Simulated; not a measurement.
Program: an electronic-structure code. Geometries: PBE0-D4/def2-TZVP. ΔE: electronic, gas phase. CBS: MP2 limit from def2 TZ/QZ plus the TZ coupled-cluster correction, frozen cores. DFT in def2-TZVPP. HSE06 is defined as in plane-wave codes. def2 core potentials past Kr. For Te outer-core shells are correlated without core-valence functions, which leaves a few kJ/mol of doubt a bond.

Reaction (formal exchange of groups at a Te–B bond): `CB[TeH]` + `FC1(Cl)CO1` → `FC1([TeH])CO1` + `CBCl`

```json
{"level": "r2SCAN-D4", "ΔE (kJ/mol)": "-35.7"}
{"level": "HSE06-D4", "ΔE (kJ/mol)": "-33.7"}
{"level": "ωB97M-V", "ΔE (kJ/mol)": "-41.6"}
{"level": "PBE-QIDH", "ΔE (kJ/mol)": "-34.7"}
{"level": "BLYP", "ΔE (kJ/mol)": "-42.6"}
{"level": "r2SCANh", "ΔE (kJ/mol)": "-35.3"}
{"level": "BHLYP", "ΔE (kJ/mol)": "-41.7"}
{"level": "CCSD(T)/def2-SVP", "ΔE (kJ/mol)": "-35.5"}
```

**Question.** What does CCSD(T)/CBS give? (Estimate.)

**Answer.** The calculation gave: -39.7 kJ/mol. The listed levels differ from it by 4.0, 6.0, -1.9, 5.0, -2.9, 4.4, -2.0, 4.2 kJ/mol.

Largest T1 diagnostic among the species: 0.013.

Leaving LDA and LC-ωPBE aside and taking each functional with its dispersion term where it has one, the values, not all of them listed here, spread over 9.6 kJ/mol, from BLYP-D4 to HSE06-D4. LDA lies +5.3 kJ/mol from PBE without D4. At CCSD(T), def2-SVP lies +4.2 kJ/mol from the extrapolated value and def2-TZVPP +2.0 kJ/mol.

CCSD(T)/CBS has its own doubt, a few kJ/mol and more with outer-core shells, so smaller differences from it don't rank the levels.

Wall-clock times of runs on species here (7 to 8 atoms): BLYP-D4/def2-TZVPP single point (4 runs), 1.4 to 2.1 s each; PBE0-D4/def2-TZVPP single point (4 runs), 1.9 to 3.1 s each; wB97M-V/def2-TZVPP single point (4 runs), 6.5 to 12 s each; PBE0-D4/def2-TZVP vibrational analysis (4 runs), 52 s to 2 min each. They ran on 2 to 4 threads of Arm Neoverse V1 or Intel Xeon 6975P-C (where recorded). Some hosts were shared, so the times are rough. The program was a development build.
